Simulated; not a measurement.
Species: C3H6O (charge 0, singlet). 
Coordinates optimised at B3LYP-D3(BJ)/def2-TZVP:
```xyz
10

C     -1.5238     0.0613     0.0765
C     -0.3288    -0.3284    -0.7795
C      1.0078    -0.0772    -0.1359
O      1.1675     0.3908     0.9614
H     -1.5255    -0.4909     1.0163
H     -1.4953     1.1225     0.3239
H     -2.4572    -0.1461    -0.4476
H     -0.3236     0.2053    -1.7384
H     -0.3534    -1.3908    -1.0534
H      1.8839    -0.3607    -0.7585
```

Computed values are from the program. Cores are frozen in the correlated levels unless marked. UHF or UKS for open shells. Spin-orbit coupling is left out. Non-relativistic. Basis-set limits of correlation are two-point, X^-3; Hartree-Fock from the larger set. [CCSD(T)-MP2]/basis is that difference in the basis named.

### Question
What is the dipole moment at CCSD(T)/aug-cc-pVDZ?

### Answer
2.63 D.

### Question
What is the atomisation energy De at RI-MP2/CBS(aug-cc-pVTZ,aug-cc-pVQZ)+[CCSD(T)-MP2]/aug-cc-pVTZ?

### Answer
971.2 kcal/mol.

### Question
What is the T1 diagnostic at CCSD/aug-cc-pVTZ?

### Answer
0.013.

### Question
What is the total energy at RI-MP2/CBS(aug-cc-pVTZ,aug-cc-pVQZ)+[CCSD(T)-MP2]/aug-cc-pVTZ?

### Answer
-192.9278 Eh.
